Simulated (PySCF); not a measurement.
# Inner-shell spinors of the heavy atoms in Au(CO)(CN) (SMILES N#[C][Au]<-[C-]#[O+])

Geometry:
```
atom   x (Å)   y (Å)   z (Å)
 Au1   0.023  -0.012   0.010
  C2   0.041   0.014   1.955
  O3   0.048   0.017   3.083
  C4  -0.008  -0.050  -1.974
  N5  -0.030  -0.080  -3.136
```

Calculated values (PySCF integrals, density fitting): core levels, PBE0/pcJ-1 (dyall-v2z on Au), isolated molecule, Gaussian nuclear model, PBE0-D3(BJ)/def2-SVP geometry.

Spinor energies are not binding energies: they lack relaxation and carry the functional's self-interaction error, while the splittings of deep shells compare well with spectra.

Task: List the spinor energies −ε of Au1 between 25 eV and 9 keV with their spin–orbit splittings (spin–orbit X2C-1e with SNSO screening).

Result: 
| shell | −ε (eV) | splitting (eV) |
| --- | --- | --- |
| 3s | 3386.4 |  |
| 3p1/2 | 3121.1 | 406.04 |
| 3p3/2 | 2715.0 |  |
| 3d3/2 | 2276.0 | 87.09 |
| 3d5/2 | 2188.9 |  |
| 4s | 746.8 |  |
| 4p1/2 | 633.3 | 97.84 |
| 4p3/2 | 535.5 |  |
| 4d3/2 | 349.7 | 18.45 |
| 4d5/2 | 331.2 |  |
| 4f5/2 | 91.36 | 3.84 |
| 4f7/2 | 87.52 |  |
| 5s | 116.09 |  |
| 5p1/2 | 78.72 | 16.78 |
| 5p3/2 | 61.94 |  |

Task: What binding energies does ΔSCF with one localised hole give?

Result: 
```
atom   line  binding energy (eV)  −ε less binding energy (eV)  partner line (eV)
 Au1  4f7/2                92.37                        -4.85        4f5/2 96.21
```

−ε falls short of the binding energy where the functional's self-interaction lifts the orbital by more than relaxation lowers the ion. The partner line adds the orbital splitting. Absolute values are off by a few eV, shifts between compounds are better.

The PySCF run behind this (5 atoms in its input) took 1.9 min (wall time) on one thread of AMD EPYC 7R43, with a peak memory of 1.4 GiB. The host was shared, so the time is rough.
